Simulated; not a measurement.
Calculated with an electronic-structure code (gas phase, PBE0-D4/def2-TZVP geometries, no zero-point term in ΔE). CBS: MP2 limit from def2 TZ/QZ plus the TZ coupled-cluster correction, frozen cores. DFT in def2-TZVPP. One conformer a species, not always the lowest.

`C/N=C\B1C[SiH2]1` → `BC1(C)[SiH2]C1=N`  (isomerisation)

`C/N=C\B1C[SiH2]1`:

Z-matrix (Å, degrees):
```
C
N 1 1.440
H 1 1.104 2 113.9
H 1 1.094 2 109.3 3 -121.2
H 1 1.093 2 109.4 3 122.1
C 2 1.269 1 117.0 3 8.6
B 6 1.552 2 128.2 1 -0.8
H 6 1.099 2 115.6 1 178.9
C 7 1.504 6 132.6 2 134.7
Si 7 1.922 6 139.5 2 -115.5
H 9 1.088 7 123.2 6 6.5
H 9 1.093 7 121.1 6 -147.2
H 10 1.485 7 122.1 6 -24.0
H 10 1.479 7 126.0 6 153.4
```

`BC1(C)[SiH2]C1=N`:

Z-matrix (Å, degrees):
```
Si
C 1 1.850
C 1 2.064 2 44.0
B 1 2.280 2 74.4 3 30.8
H 1 1.481 2 112.9 3 -92.2
H 1 1.475 2 128.3 3 117.9
N 2 1.259 1 145.3 3 169.5
C 3 1.502 1 123.1 2 -105.9
H 4 1.195 1 130.5 2 -142.9
H 4 1.206 1 80.0 2 95.7
H 7 1.025 2 110.9 1 -170.5
H 8 1.090 3 111.3 1 -93.5
H 8 1.095 3 108.5 1 147.6
H 8 1.094 3 112.5 1 29.7
```

```
           species  r2SCAN energy (Eh)
`C/N=C\B1C[SiH2]1`          -488.06876
`BC1(C)[SiH2]C1=N`          -488.08032
```

(1) Work out ΔE.

Largest T1 diagnostic among the species: 0.014.

## Answers

(1) ΔE = (-488.08032) − (-488.06876) = -0.01156 Eh = -30.4 kJ/mol. CCSD(T)/CBS gives -30.8 kJ/mol.

In def2-TZVPP, CCSD(T) changes the Hartree–Fock value by −20.6 kJ/mol (the triples alone add −4.4 kJ/mol) and MP2 changes it by −31.0 kJ/mol. The D4 term adds −7.1 kJ/mol with B3LYP and −3.6 kJ/mol with PBE0; it sums over pairs of atoms, weighted by their polarisabilities, and B3LYP, whose exchange is more repulsive, gets the larger term.

B3LYP here is the variant with VWN-RPA as its local correlation; programs differ in this.

Wall times of runs on species here (14 atoms): PBE0-D4/def2-TZVPP single point (2 runs), 3.5 to 3.6 s each; PBE0-D4/def2-TZVP relaxation (2 runs), 89 s to 2.3 min each; CCSD(T)/def2-TZVPP single point (2 runs), 7.9 to 17 min each. They ran on 4 threads of Arm Neoverse V2 or Intel Xeon Platinum 8375C. The hosts were shared, and the program was a development build.
